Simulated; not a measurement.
The chlorine ion Cl2+, configuration [He] 2s2 2p5 3s2 3p3 4f1 (not the ground configuration).

Calculated with a radial shooting solver on a logarithmic mesh with Libxc functionals: scalar-relativistic Kohn-Sham, LDA (Slater exchange, Perdew-Zunger correlation), spin-polarised, spherical densities, finite nucleus; open shells are filled with parallel spins first; Fermi nuclear charge, rms radius 3.3654 fm.

Energy parts (hartree):
| part | energy |
|---|---|
| total | -450.26448 |
| kinetic | 452.10479 |
| electron-nucleus | -1048.59611 |
| Hartree | 170.86771 |
| exchange-correlation | -24.64088 |

Orbitals (lengths in bohr, moments of r in powers of bohr; <r^-3> diverges for s and p1/2; r(max) is where P^2 peaks; r(90%) holds 90 % of the orbital's charge):
\begin{tabular}{lrrrrrr}
orbital & occ. & eigenvalue (hartree) & r(90%) & <r> & <r^-3> & r(max) \\ \hline
1s up & 1 & -103.7887 & 0.163 & 0.09119 & - & 0.05963 \\
1s down & 1 & -103.6646 & 0.163 & 0.09112 & - & 0.05960 \\
2s up & 1 & -11.65459 & 0.679 & 0.4355 & - & 0.3576 \\
2s down & 1 & -11.48121 & 0.680 & 0.4364 & - & 0.3585 \\
2p up & 3 & -9.54791 & 0.650 & 0.3931 & 109.2 & 0.2947 \\
2p down & 2 & -9.34613 & 0.652 & 0.3948 & 108.2 & 0.2960 \\
3s up & 1 & -2.18133 & 1.97 & 1.327 & - & 1.169 \\
3s down & 1 & -2.02085 & 2.01 & 1.346 & - & 1.176 \\
3p up & 3 & -1.66282 & 2.14 & 1.415 & 13.31 & 1.220 \\
3p down & 0 & -1.50918 & 2.21 & 1.450 & 12.77 & 1.236 \\
3d up & 0 & -0.90895 & 2.61 & 1.629 & 1.034 & 1.276 \\
3d down & 0 & -0.78034 & 2.80 & 1.725 & 0.9389 & 1.322 \\
4s up & 0 & -0.64337 & 4.79 & 3.319 & - & 3.035 \\
4s down & 0 & -0.58690 & 4.92 & 3.403 & - & 3.112 \\
4f up & 1 & -0.23831 & 8.06 & 5.500 & 0.01575 & 4.951 \\
4f down & 0 & -0.20505 & 8.85 & 6.005 & 0.01216 & 5.335 \\
\end{tabular}

The highest occupied level is 4f up at -6.485 eV. The configuration is held as typed, so some empty levels lie below it. The electron density at the nucleus is 3602 e/bohr^3 (large components only). Spin moment in Bohr magnetons: 5. The density falls to 0.001 e/bohr^3 at r = 3.84 bohr.

The calculation behind this took 0.15 s on one thread (processor not recorded).
